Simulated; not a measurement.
The structure below was handed to an optimiser as a first guess. C2H10OSi2 (intended: SMILES OCC([SiH3])[SiH3]), positions of O1 and Si5 exchanged.

```xyz
15

O     -1.7945     0.4905    -0.3369
C      0.3596    -0.2870     1.2842
C     -0.1770    -0.4374    -0.1420
Si     1.0446     0.2202    -1.4070
Si     1.5015    -1.0816     1.4534
H      1.8076    -0.9293     2.3851
H      0.6065     0.7797     1.4900
H     -0.4202    -0.6157     2.0079
H     -0.3658    -1.5108    -0.3556
H      1.2983     1.6460    -1.1512
H      0.4891     0.0553    -2.7586
H      2.3071    -0.5268    -1.3077
H     -2.7793    -0.0370     0.6190
H     -1.5760     1.9209    -0.0748
H     -2.3016     0.3133    -1.7057
```
Charge 0, spin multiplicity 1.

Q: Describe the outcome of relaxing it with PBE0/def2-TZVP, restricted as run.

A: After 55 energy evaluations the energy has fallen by 19.20 eV and it ends as a complex of C2H8Si2 + H2O (closest contact H10···H14 2.7 Å), SMILES O.[SiH]CC[SiH3]. Against the start: Newly counted as bonds: O1–H13 (1.47 → 0.96 Å), O1–H14 (1.47 → 0.96 Å), C3–H15 (2.74 → 1.09 Å). The end point (C1): minimum of the loosely bound pieces.

Final geometry:
```xyz
15

O     -2.7709     1.3766    -0.8641
C      0.7390    -0.6993     1.3749
C     -0.1670    -0.7657     0.1456
Si     0.4362     0.3782    -1.2095
Si     2.3940    -1.6165     1.2673
H      2.9334    -1.0186     2.5683
H      0.8534     0.3236     1.7522
H      0.2861    -1.2438     2.2291
H     -0.1908    -1.7845    -0.2592
H      0.3323     1.8048    -0.7888
H     -0.3030     0.2048    -2.4897
H      1.8834     0.1093    -1.4671
H     -2.8868     1.1893    -1.7988
H     -2.3381     2.2335    -0.8353
H     -1.2013    -0.4914     0.3753
```

Another start of this set ends 1.65 eV lower at this level (the intended structure, SMILES OCC([SiH3])[SiH3]; C1). Distances between the pieces and their soft modes are only loosely converged. Bonds are judged by distance (1.2 times the sum of covalent radii, 1.32 for bridging hydrogen, 1.5 where pieces are held stiffly; atoms across a flat four-ring of two O, N, S or halogen bridges, and doubly bridged s-block atoms, are not joined).
